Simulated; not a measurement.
Reactions of C$_{2}$H$_{7}$GaO$_{3}$ (`C[O][Ga]([OH])[O]C`).

Calculated with an electronic-structure code (gas phase, PBE0-D4/def2-TZVP geometries, no zero-point term in ΔE). CCSD(T)/CBS is the MP2 limit (def2-TZVPP, def2-QZVPP) plus CCSD(T) − MP2 in def2-TZVPP, frozen cores. This one scheme is used for every species. DFT in def2-TZVPP. Triplets are unrestricted, without spin–orbit coupling. def2 core potentials past Kr. For Ga, In, Y outer-core shells are correlated without core-valence functions, which leaves a few kJ/mol of doubt a bond. Scalar relativity is left out up to krypton. Each species was taken in one conformer, which may not be the lowest.

```csv
reaction,ωB97M-V (kJ/mol),CCSD(T)/CBS(def2) (kJ/mol)
`C[O][Ga]([OH])[O]C` + `NC(O)(O)F` → `COC(N)(O)F` + `C[O][Ga]([OH])[OH]`,-16,-16
`C[O][Ga]([OH])[O]C` + `Cl[SiH](Cl)Cl` → `C[O][GaH][OH]` + `CO[Si](Cl)(Cl)Cl`,-76,-68
`C[O][Ga]([OH])[O]C` + `[CH3][Y]([OH])[F]` → `C[O][Ga]([OH])[OH]` + `C[O][Y]([CH3])[F]`,-8,-8
`C[O][Ga]([OH])[O]C` + H₂O → `C[O][Ga]([OH])[OH]` + CH₃OH,-6,-3
`C[O][Ga]([OH])[O]C` + H₂ → `C[O][GaH][O]C` + H₂O,24,28
`C[O][Ga]([OH])[O]C` + `C[SiH3]` → `C[O][Ga]([OH])[CH2][SiH3]` + CH₃OH,41,38
`C[O][Ga]([OH])[O]C` → `[CH2]` (triplet) + `C[O][Ga]([OH])[OH]`,377,372
`C[O][Ga]([OH])[O]C` + `BCS` → `C[O][Ga]([OH])[SH]` + `BCOC`,-22,-16
`C[O][Ga]([OH])[O]C` + H₂S → `C[O][Ga]([SH])[O]C` + H₂O,-37,-39
`C[O][Ga]([OH])[O]C` + `[SiH3][CH2][InH2]` → `C[O][Ga]([OH])[CH2][SiH3]` + `C[O][InH2]`,-6,-8
```

Largest T1 diagnostic: 0.017, for `C[O][InH2]`.

Wall-clock times of runs on species here (2 to 15 atoms): PBE0-D4/def2-TZVPP single point (23 runs), 0.05 to 6 s each on 2 to 4 threads, plus one NVIDIA H100 GPU for 3 of the runs; PBE0-D4/def2-TZVP vibrational analysis (18 runs), 0.15 s to 3.6 min each on 2 to 4 threads, plus one NVIDIA H100 GPU for 2 of the runs. They ran on various AMD EPYC and Arm Neoverse processors (where recorded). Some hosts and some GPUs were shared, so the times are rough. The program was a development build.
